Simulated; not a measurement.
Isolated molecules relaxed with PBE0-D4/def2-TZVP; ΔE leaves out vibrations. CCSD(T)/CBS is the MP2 limit (def2-TZVPP, def2-QZVPP) plus CCSD(T) − MP2 in def2-TZVPP, frozen cores. Functionals use def2-TZVPP. B3LYP here is the variant with VWN-RPA as its local correlation; programs differ in this. HSE06 is defined as in plane-wave codes. Each species was taken in one conformer, which may not be the lowest.

Reaction (ligand exchange at a B–C bond): `BCBC` + `CC=N` → `BN=CC` + `CBC`

```tsv
level	ΔE (kJ/mol)	difference from CCSD(T)/CBS
PBE-D4	-118.9	-18.0
revPBE-D4	-113.4	-12.5
BLYP-D4	-122.2	-21.3
r2SCAN-D4	-115.3	-14.4
B97M-V	-110.9	-10.0
PBE0-D4	-111.1	-10.2
B3LYP-D4	-117.1	-16.2
r2SCANh-D4	-113.1	-12.2
r2SCAN0-D4	-110.0	-9.1
HSE06-D4	-111.6	-10.7
BHLYP-D4	-109.3	-8.4
CAM-B3LYP-D4	-115.3	-14.4
ωB97M-V	-104.8	-3.9
B2PLYP	-112.1	-11.2
PBE-QIDH	-104.0	-3.1
PBE	-120.3	-19.4
BLYP	-125.4	-24.5
r2SCAN	-115.6	-14.7
PBE0	-112.3	-11.4
B3LYP	-119.5	-18.6
r2SCANh	-113.4	-12.5
HSE06	-112.7	-11.8
BHLYP	-111.2	-10.3
CAM-B3LYP	-116.5	-15.6
LC-ωPBE	-106.3	-5.4
RPA@PBE/def2-TZVPP	-93.0	7.9
HF/def2-SVP	-107.1	-6.2
MP2/def2-SVP	-116.0	-15.1
CCSD/def2-SVP	-113.3	-12.4
CCSD(T)/def2-SVP	-115.3	-14.4
HF/def2-TZVPP	-96.4	4.5
SCS-MP2/def2-TZVPP	-100.3	0.6
CCSD/def2-TZVPP	-99.0	1.9
CCSD(T)/def2-TZVPP	-100.5	0.4
HF/def2-QZVPP	-96.2	4.7
MP2/def2-QZVPP	-102.1	-1.2
SCS-MP2/def2-QZVPP	-100.5	0.4
HF/CBS(def2)	-96.2	4.7
MP2/CBS(def2)	-102.3	-1.4
CCSD/CBS(def2)	-99.4	1.5
CCSD(T)/CBS	-100.9	0
```

Largest T1 diagnostic among the species: 0.015.

From PBE to PBE0 (25 % exact exchange), in def2-TZVPP and without D4, ΔE moves by +8.0 kJ/mol. At CCSD(T), def2-SVP lies −14.4 kJ/mol from the extrapolated value and def2-TZVPP +0.4 kJ/mol. Leaving LDA and LC-ωPBE aside and taking each functional with its dispersion term where it has one, the values, not all of them listed here, spread over 20.2 kJ/mol, from BLYP-D4 to ωB97X-V. LDA lies −11.7 kJ/mol from PBE without D4.

CCSD(T)/CBS has its own doubt, a few kJ/mol and more with outer-core shells, so smaller differences from it don't rank the levels.

Wall-clock times of runs on species here (8 to 12 atoms): BLYP-D4/def2-TZVPP single point (4 runs), 0.85 to 3.5 s each; CCSD(T)/def2-SVP single point (4 runs), 0.8 to 5.5 s each; B3LYP-D4/def2-TZVPP single point (4 runs), 1.3 to 7.5 s each; r2SCANh-D4/def2-TZVPP single point (4 runs), 1.8 to 6.5 s each; wB97M-V/def2-TZVPP single point (4 runs), 3.6 to 17 s each; PBE0-D4/def2-TZVP vibrational analysis (4 runs), 29 s to 3.3 min each. They ran on 2 threads of Arm Neoverse V1 or Arm Neoverse V2 (where recorded). Some hosts were shared, so the times are rough. The program was a development build.
